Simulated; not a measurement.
Isolated molecules relaxed with PBE0-D4/def2-TZVP; ΔE leaves out vibrations. CBS: MP2 limit from def2 TZ/QZ plus the TZ coupled-cluster correction, frozen cores. Functionals use def2-TZVPP. Elements past krypton have def2 core potentials. For Sn, W outer-core shells are correlated without core-valence functions, which leaves a few kJ/mol of doubt a bond. Each species was taken in one conformer, which may not be the lowest.

`[CH3][W](=[O])(=[O])[F]` + `C[O][SnH3]` → `C[O][W](=[O])(=[O])[F]` + `[CH3][SnH3]`  (redistribution)

`[CH3][W](=[O])(=[O])[F]`:

```xyz
8

C     0.232    0.919    0.560
W    -0.207   -0.831   -0.516
O     0.653   -2.056    0.284
O    -1.867   -1.086   -0.266
F     0.259   -0.638   -2.307
H     1.304    1.126    0.498
H    -0.043    0.809    1.611
H    -0.331    1.757    0.137
```

`C[O][SnH3]`:

Cartesian coordinates in Å:
```
C 0.904 -0.927 0.667
O 0.243 0.296 0.850
Sn -0.903 0.986 -0.593
H 1.487 -1.142 1.568
H 1.602 -0.909 -0.183
H 0.209 -1.766 0.514
H 0.081 1.183 -1.977
H -1.495 2.453 0.026
H -2.127 -0.174 -0.873
```

`C[O][W](=[O])(=[O])[F]`:

Z-matrix (Å, degrees):
```
C
W 1 3.088
O 1 1.410 2 21.2
H 1 1.092 2 109.1 3 94.5
H 1 1.092 2 91.5 3 -154.0
H 1 1.091 2 125.7 3 -38.4
O 2 1.701 1 93.4 3 162.3
O 2 1.703 1 110.6 3 -87.8
F 2 1.862 1 123.0 3 45.3
```

`[CH3][SnH3]`:

Z-matrix (Å, degrees):
```
C
Sn 1 2.140
H 1 1.090 2 110.0
H 1 1.090 2 110.0 3 -120.0
H 1 1.090 2 110.0 3 120.0
H 2 1.709 1 110.1 3 -59.7
H 2 1.709 1 110.1 3 -179.7
H 2 1.709 1 110.1 3 60.3
```

**Question.** Is it downhill or uphill in electronic energy at CCSD(T)/CBS, and by how much? (An estimate is asked.)

**Answer.** The program gave: Downhill: ΔE = -81.6 kJ/mol.

**Question.** What do these levels give: r2SCAN0-D4, ωB97X-V, ωB97M-V, B2PLYP, r2SCANh, CCSD/CBS(def2)? (An estimate is asked.)

**Answer.** The program gave: r2SCAN0-D4 -90.4, ωB97X-V -87.8, ωB97M-V -86.7, B2PLYP -90.5, r2SCANh -90.3, CCSD/CBS(def2) -80.2 kJ/mol.

Largest T1 diagnostic among the species: 0.023, so the coupled-cluster value is less sure than usual.

At CCSD(T), def2-SVP lies −11.2 kJ/mol from the extrapolated value and def2-TZVPP −6.5 kJ/mol. Leaving LDA and LC-ωPBE aside and taking each functional with its dispersion term where it has one, the values, not all of them listed here, spread over 4.6 kJ/mol, from CAM-B3LYP-D4 to ωB97M-V. LDA lies −5.8 kJ/mol from PBE without D4.

Wall times of runs on species here (8 to 9 atoms): PBE0-D4/def2-TZVPP single point (4 runs), 0.95 to 3.3 s each; CAM-B3LYP-D4/def2-TZVPP single point (4 runs), 1.1 to 3.6 s each; B3LYP-D4/def2-TZVPP single point (4 runs), 1.2 to 4.8 s each; B97M-V/def2-TZVPP single point (4 runs), 2.5 to 12 s each; PBE0-D4/def2-TZVP relaxation (4 runs), 4.8 s to 1.9 min each; CCSD(T)/def2-TZVPP single point (4 runs), 12 s to 7.4 min each. They ran on 2 to 4 threads of Arm Neoverse V2 or Intel Xeon Platinum 8488C (where recorded). Some hosts were shared, and the program was a development build.
